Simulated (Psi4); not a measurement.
C$_{2}$H$_{5}$S (SMILES [CH2]SC), doublet, at a GFN2-xTB geometry.

The Psi4 input:
```
memory 2 GB

molecule mol {
0 2
  C     0.005961    1.318105   -0.607329
  S    -0.171148    0.115116    0.583727
  C     0.222020   -1.373632   -0.385197
  H     0.710619    1.157904   -1.399658
  H    -0.226497    2.316277   -0.297022
  H     0.132268   -2.225304    0.280552
  H    -0.483491   -1.459379   -1.206035
  H     1.237578   -1.298185   -0.762312
}

set basis 6-31g*
set reference uhf

energy('ccsd(t)')
print_variables()
```

Q: What does this run give for the total energy, coupled-cluster correlation energy (without the perturbative part)?

A: 
```json
{
  "total_energy": "-476.544717 Ha",
  "coupled-cluster correlation energy (without the perturbative part)": "-0.4254 Eh"
}
```

These values belong to the state on which the SCF converged, which isn't shown to be the lowest.
